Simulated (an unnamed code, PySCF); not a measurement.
Species: NaOH, charge 0, multiplicity 3. 
Coordinates optimised at B3LYP-D3(BJ)/def2-TZVP (unnamed code):
```xyz
3

Na    -0.9453    -0.3741    -0.7251
O      1.1590     0.3483     0.8812
H      1.1264     1.3288     0.9262
```
Charge 0, spin multiplicity 3.

Dipole moments at this geometry, in debye (magnitudes).

```
level                 program  dipole (D)
--------------------  -------  ----------
BP86/def2-TZVPD         PySCF        1.52
M06-L/def2-TZVPD        PySCF        2.71
B3LYP/def2-TZVPD        PySCF        1.59
CAM-B3LYP/def2-TZVPD  unnamed        1.84
CCSD(T)/def2-SVPD     unnamed        2.20
```
